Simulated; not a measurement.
Candidate structures and what became of them. [H5OSi2]+. Multiplicity 1 throughout.

Atoms are numbered as in this geometry, which each start damages in one way:

```xyz
8

Si     1.7144    -0.4047     0.2881
O      0.2288    -0.0580     0.0242
Si    -1.4723     0.3461    -0.2505
H      2.1867    -1.6726    -0.2265
H      2.4867     0.5757     1.0268
H     -1.3407     1.7381    -0.6559
H     -1.8071    -0.6166    -1.2907
H     -1.9964     0.0920     1.0846
```
Charge +1, spin multiplicity 1.

Calculation: PBE0/def2-TZVP, restricted.

|  | start | first stationary point | final structure | point group | ΔE (kcal/mol) |
|---|---|---|---|---|---|
| A | every atom displaced at random, sigma 0.20 A | minimum | same bonds | Cs | 0.0 |
| B | bond Si1-O2 stretched by 0.5 A | minimum | same bonds | Cs | 0.0 |
| C | all coordinates scaled by 0.88 | minimum | same bonds | Cs | 0.0 |
| D | bond Si3-H7 stretched by 0.9 A | minimum | same bonds; against B: another conformation or arrangement | C1 | 0.0 |
| E | every atom displaced at random, sigma 0.40 A | minimum | same bonds; against B: another conformation or arrangement | C1 | 0.0 |
| F | positions of O2 and Si3 exchanged | minimum | [OH2+][SiH]=[SiH2] | C1 | 51.8 |

ΔE is the electronic energy of the final structure above the lowest one found. Bonds are judged by distance (1.2 times the sum of covalent radii, 1.32 for bridging hydrogen, 1.5 where pieces are held stiffly; atoms across a flat four-ring of two O, N, S or halogen bridges, and doubly bridged s-block atoms, are not joined). These are local relaxations, not a global search.
